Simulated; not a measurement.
The numbers below are computed, except where a source is named.
Correlation energies from several functionals, in hartree. Species: Rn3+ [Hg] 6p3; Po+ [Hg] 6p3. Code: a radial shooting solver on a logarithmic mesh with Libxc functionals. Model: non-relativistic Kohn-Sham, PBE, spin-polarised, spherical densities, point nucleus. Every spin shell is full or empty, so the densities are truly spherical. Functionals are evaluated on that one density, not self-consistently.

functional     Rn3+      Po+
PW92        -8.8252  -8.6982
PZ          -8.8319  -8.7045
Chachiyo    -8.7311  -8.6036
PBE         -5.1961  -5.1306
PBEsol      -5.8126  -5.7401
OP (B88)    -4.4639  -4.4149
revTPSS     -5.2326  -5.1690
B95         -6.4842  -6.3715
Tao-Mo      -5.0832  -5.0162

Run times: two timed runs behind this took 0.33 s of wall time each, on one thread (processor not recorded).
